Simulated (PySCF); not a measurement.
Unrelated species, one level of theory. The calculation used TDDFT B3LYP/def2-SVPD, vertical, gas phase, core orbitals frozen in the response in PySCF. Geometries: GFN2-xTB; one conformer of each isolated species. Triplets are in the Tamm–Dancoff approximation. 'Strongest' means the level of largest summed f among the lowest 8 singlets; it needn't be the same kind of state in each.

**Question.** Rank by computed HOMO energy, lowest first.
A. `Cc1ccns1`
B. `O(C[C@@H](O)C)C`
C. `CP(CP)CP`
D. `C=Cc1oncc1OC`

**Answer.** B (-7.53 eV), A (-7.24 eV), C (-6.63 eV), D (-6.22 eV).

```tsv
SMILES	HOMO (eV)	T1 (eV)	f (S1)	strongest (eV)	f (strongest)	S1 mainly
COC[C@H](C)O	-7.53	6.77	0.017	8.07	0.10	H-1→L (86%)
Cc1ccns1	-7.24	3.96	0.003	5.68	0.10	H-2→L (98%)
CP(CP)CP	-6.63	5.11	0.015	6.44	0.10	H→L (98%)
C=Cc1oncc1OC	-6.22	2.76	0.385	4.51	0.38	H→L (95%)
```

H and L stand for HOMO and LUMO.

Cost: 4 timed runs behind this (TDDFT B3LYP/def2-SVPD; inputs of 11 to 17 atoms) needed 16 s to 1.7 min of wall time each, on one thread (processor not recorded).
